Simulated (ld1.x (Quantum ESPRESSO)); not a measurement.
# Tl: PAW pseudisation with LDA (PZ), scalar-relativistic reference atom.

Input for ld1.x (Quantum ESPRESSO) 7.5:

```
&input
   title='Tl', zed=81., rel=1, dft='PZ', iswitch=3,
   config='[Xe] 4f14 5d10 6s2 6p1',
   nld=2, rlderiv=2.95, eminld=-3.0, emaxld=5.0, deld=0.02
 /
 &inputp
   pseudotype=3, lpaw=.true., tm=.true., lloc=-1, rcloc=2.50,
   nlcc=.false.,
   which_augfun='PSQ', rmatch_augfun_nc=.true.,
   file_pseudopw='Tl.UPF', file_wfcaegen='ae.wfc', file_wfcncgen='nc.wfc', file_beta='beta', file_chi='chi', file_wfcusgen='us.wfc'
 /
4
6S  1  0   2.00   0.00  1.90  2.30  0.0
6S  1  0   0.00  -0.10  1.90  2.30  0.0
6P  2  1   1.00   0.00  1.95  2.70  0.0
6P  2  1   0.00   4.20  1.95  2.70  0.0
 &test
   configts(1)='6s2 6p1'
 /
```

Command:

```bash
ld1.x < Tl.in > Tl.out
```

The program printed (shortened: banner, matrices, multipoles, cross overlaps and the repeated all-electron block are left out):

```
Program LD1 v.7.5
     --------------------------- All-electron run ----------------------------

     Tl
     scalar relativistic calculation

     atomic number is 81.00
     dft =PZ   lsd =0 sic =0 latt =0  beta=0.20 tr2=1.0E-14
     Exchange-correlation= PZ
                           (   1   1   0   0   0   0   0)
     mesh =1281 r(mesh) = 100.03807 a.u. xmin = -7.00 dx = 0.01250
     1 Ry =  13.60569312 eV, c = 137.03599908

     n l     nl                  e(Ry)          e(Ha)          e(eV)
     1 0     1S 1( 2.00)     -6289.3485     -3144.6743    -85570.9463
     2 0     2S 1( 2.00)     -1119.8997      -559.9499    -15237.0120
     2 1     2P 1( 6.00)      -963.4373      -481.7187    -13108.2324
     3 0     3S 1( 2.00)      -267.2846      -133.6423     -3636.5922
     3 1     3P 1( 6.00)      -222.2673      -111.1336     -3024.1004
     4 0     4S 1( 2.00)       -59.6014       -29.8007      -810.9177
     4 1     4P 1( 6.00)       -44.8436       -22.4218      -610.1276
     3 2     3D 1(10.00)      -175.5924       -87.7962     -2389.0561
     5 0     5S 1( 2.00)        -9.6503        -4.8251      -131.2983
     5 1     5P 1( 6.00)        -5.6047        -2.8024       -76.2563
     4 2     4D 1(10.00)       -27.5548       -13.7774      -374.9028
     4 3     4F 1(14.00)        -8.4090        -4.2045      -114.4105
     5 2     5D 1(10.00)        -1.1480        -0.5740       -15.6188
     6 0     6S 1( 2.00)        -0.7227        -0.3614        -9.8332
     6 1     6P 1( 1.00)        -0.1897        -0.0948        -2.5808

     final scf error:  5.6E-15 reached in  29 iterations

     Etot =  -40469.956488 Ry,  -20234.978244 Ha, -550621.808682 eV

     Ekin =   45586.962068 Ry,   22793.481034 Ha,  620242.216306 eV
     Encl = -100962.062992 Ry,  -50481.031496 Ha,-1373658.846130 eV
     Eh   =   15639.915205 Ry,    7819.957602 Ha,  212791.886748 eV
     Exc  =    -734.770769 Ry,    -367.385385 Ha,   -9997.065605 eV

     normalization and overlap integrals

     s(1S/1S) =  1.000000  <r> =   0.0163  <r2> =    0.0004  r(max) =   0.0100
     s(2S/2S) =  1.000000  <r> =   0.0688  <r2> =    0.0056  r(max) =   0.0582
     s(2P/2P) =  1.000000  <r> =   0.0624  <r2> =    0.0048  r(max) =   0.0482
     s(3S/3S) =  1.000000  <r> =   0.1777  <r2> =    0.0361  r(max) =   0.1642
     s(3P/3P) =  1.000000  <r> =   0.1794  <r2> =    0.0373  r(max) =   0.1642
     s(4S/4S) =  1.000000  <r> =   0.3919  <r2> =    0.1733  r(max) =   0.3699
     s(4P/4P) =  1.000000  <r> =   0.4179  <r2> =    0.1984  r(max) =   0.3889
     s(3D/3D) =  1.000000  <r> =   0.1625  <r2> =    0.0309  r(max) =   0.1327
     s(5S/5S) =  1.000000  <r> =   0.8759  <r2> =    0.8603  r(max) =   0.8030
     s(5P/5P) =  1.000000  <r> =   1.0067  <r2> =    1.1452  r(max) =   0.8986
     s(4D/4D) =  1.000000  <r> =   0.4400  <r2> =    0.2236  r(max) =   0.3938
     s(4F/4F) =  1.000000  <r> =   0.4677  <r2> =    0.2629  r(max) =   0.3563
     s(5D/5D) =  1.000000  <r> =   1.3924  <r2> =    2.2846  r(max) =   1.1113
     s(6S/6S) =  1.000000  <r> =   2.4716  <r2> =    6.9778  r(max) =   2.0762
     s(6P/6P) =  1.000000  <r> =   3.7715  <r2> =   16.7920  r(max) =   2.9097

     ------------------------ End of All-electron run ------------------------

     --------------------- Generating PAW atomic setup --------------------

      Generating local potential from pseudized AE potential:
      Matching radius rcloc =   2.5000

      Local pseudo, rcloc= 2.473 Estimated cut-off energy=     4.09 Ry

      Computing core charge for PAW:

       r > 2.10 : true rho core
       r < 2.10 : rho core = a sin(br)/r    a=   2.55  b=   1.27

      Integrated core pseudo-charge :   5.61
      Wfc-us  6S rcutus= 2.295  Estimated cut-off energy=     8.78 Ry
      Wfc-us  6S rcutus= 2.295  Estimated cut-off energy=     9.90 Ry
      Wfc-us  6P rcutus= 2.733  Estimated cut-off energy=     9.91 Ry
      Wfc-us  6P rcutus= 2.733  Estimated cut-off energy=    21.04 Ry

     Required augmentation: PSQ   radius:    2.700000

     Q pseudized with Bessel functions
     Expected ecutrho=      78.0657 due to l1=  0   l2=  1

     Estimated PAW energy = -736.654191 Ryd

     ------------------- End of pseudopotential generation -------------------

     Computing logarithmic derivative in   2.96483
     Computing logarithmic derivative in   2.96483
     Computing the partial wave expansion
     R is outside the sphere for l=    0 j= 0.00
     R is outside the sphere for l=    0 j= 0.00
     R is outside the sphere for l=    1 j= 0.00
     R is outside the sphere for l=    1 j= 0.00

     ---------------------- Testing the pseudopotential ----------------------

     Tl
     scalar relativistic calculation

     atomic number is 81.00   valence charge is  3.00
     dft = SLA  PZ   NOGX NOGC   lsd =0 sic =0 latt =0  beta=0.20 tr2=1.0E-14
     mesh =1281 r(mesh) = 100.03807 xmin = -7.00 dx = 0.01250

     n l     nl             e AE (Ry)        e PS (Ry)    De AE-PS (Ry)
     1 0     6S   1( 2.00)       -0.72273       -0.72273        0.00000
     2 1     6P   1( 1.00)       -0.18968       -0.18968        0.00000

     eps = 2.6E-16  iter =  3

     Etot =  -40469.956488 Ry,  -20234.978244 Ha, -550621.808682 eV
     Etotps =  -736.654195 Ry,    -368.327097 Ha,  -10022.690912 eV

     Ekin =      15.989100 Ry,       7.994550 Ha,     217.542792 eV
     Encl =     -20.733025 Ry,     -10.366513 Ha,    -282.087182 eV
     Ehrt =       2.837453 Ry,       1.418726 Ha,      38.605514 eV
     Ecxc =    -734.747723 Ry,    -367.373861 Ha,   -9996.752036 eV

     ---------------------- End of pseudopotential test ----------------------
```

Generation and configuration tests took about 2.7 s on one core of a shared server CPU.

Transferability test of the new file with ld1.x, input:

```
&input
   title='Tl', zed=81., rel=1, dft='PZ', iswitch=2,
   config='[Xe] 4f14 5d10 6s2 6p1'
 /
 &test
   file_pseudo='Tl.UPF', nconf=10,
   configts(1)='6s2 6p1',
   configts(2)='6s2 6p0',
   configts(3)='6s1 6p0',
   configts(4)='6s2 6p0.5',
   configts(5)='6s1 6p2',
   configts(6)='6s2 6p1.3',
   configts(7)='6s0 6p3',
   configts(8)='6s1 6p1',
   configts(9)='6s2 6p1', lsdts(9)=1,
   configts(10)='6s1 6p0', lsdts(10)=1
 /
```

```bash
ld1.x < Tl.test.in > Tl.test.out
```

Pseudopotential blocks of its output, shortened (energy terms left out; the distinct warnings before each block abridged to one line each):

```
     ---------------------- Testing the pseudopotential ----------------------

     n l     nl             e AE (Ry)        e PS (Ry)    De AE-PS (Ry)
     1 0     6S   1( 2.00)       -0.72273       -0.72273        0.00000
     2 1     6P   1( 1.00)       -0.18968       -0.18968        0.00000

     eps = 2.6E-16  iter =  3

     Etot =  -40469.956491 Ry,  -20234.978245 Ha, -550621.808714 eV
     Etotps =  -736.654195 Ry,    -368.327097 Ha,  -10022.690912 eV

     ---------------------- End of pseudopotential test ----------------------

          ---------------------- Testing the pseudopotential ----------------------

     n l     nl             e AE (Ry)        e PS (Ry)    De AE-PS (Ry)
     1 0     6S   1( 2.00)       -1.22681       -1.23190        0.00508  !
     2 1     6P   1( 0.00)       -0.62067       -0.61860       -0.00208

     eps = 3.3E-15  iter = 11

     Etot =  -40469.558908 Ry,  -20234.779454 Ha, -550616.399326 eV
     Etotps =  -736.257184 Ry,    -368.128592 Ha,  -10017.289311 eV
     dEtot_ae =       0.397583 Ry
     dEtot_ps =       0.397010 Ry,   Delta E=       0.000572 Ry

     ---------------------- End of pseudopotential test ----------------------

          Warning: n=1, l=0 expected 0 nodes, found 2
     ---------------------- Testing the pseudopotential ----------------------

     n l     nl             e AE (Ry)        e PS (Ry)    De AE-PS (Ry)
     1 0     6S   1( 1.00)       -1.89802       -1.93413        0.03611  !
     2 1     6P   1( 0.00)       -1.19954       -1.20788        0.00834  !

     eps = 9.5E-15  iter = 56

     Etot =  -40468.000787 Ry,  -20234.000394 Ha, -550595.200015 eV
     Etotps =  -734.679048 Ry,    -367.339524 Ha,   -9995.817667 eV
     dEtot_ae =       1.955703 Ry
     dEtot_ps =       1.975147 Ry,   Delta E=      -0.019444 Ry

     ---------------------- End of pseudopotential test ----------------------

          ---------------------- Testing the pseudopotential ----------------------

     n l     nl             e AE (Ry)        e PS (Ry)    De AE-PS (Ry)
     1 0     6S   1( 2.00)       -0.96179       -0.96369        0.00190
     2 1     6P   1( 0.50)       -0.39407       -0.39342       -0.00065

     eps = 8.7E-16  iter = 13

     Etot =  -40469.811774 Ry,  -20234.905887 Ha, -550619.839743 eV
     Etotps =  -736.509556 Ry,    -368.254778 Ha,  -10020.722997 eV
     dEtot_ae =       0.144717 Ry
     dEtot_ps =       0.144639 Ry,   Delta E=       0.000078 Ry

     ---------------------- End of pseudopotential test ----------------------

          ---------------------- Testing the pseudopotential ----------------------

     n l     nl             e AE (Ry)        e PS (Ry)    De AE-PS (Ry)
     1 0     6S   1( 1.00)       -0.81496       -0.82453        0.00957  !
     2 1     6P   1( 2.00)       -0.24841       -0.25198        0.00357

     eps = 8.9E-15  iter = 17

     Etot =  -40469.406464 Ry,  -20234.703232 Ha, -550614.325223 eV
     Etotps =  -736.100936 Ry,    -368.050468 Ha,  -10015.163436 eV
     dEtot_ae =       0.550026 Ry
     dEtot_ps =       0.553259 Ry,   Delta E=      -0.003233 Ry

     ---------------------- End of pseudopotential test ----------------------

          ---------------------- Testing the pseudopotential ----------------------

     n l     nl             e AE (Ry)        e PS (Ry)    De AE-PS (Ry)
     1 0     6S   1( 2.00)       -0.59764       -0.59704       -0.00059
     2 1     6P   1( 1.30)       -0.08301       -0.08323        0.00022

     eps = 4.2E-15  iter = 13

     Etot =  -40469.997001 Ry,  -20234.998500 Ha, -550622.359878 eV
     Etotps =  -736.694766 Ry,    -368.347383 Ha,  -10023.242914 eV
     dEtot_ae =      -0.040510 Ry
     dEtot_ps =      -0.040571 Ry,   Delta E=       0.000062 Ry

     ---------------------- End of pseudopotential test ----------------------
```

The test run then stopped with an error in new_paw_hamiltonian: “negative rho”.
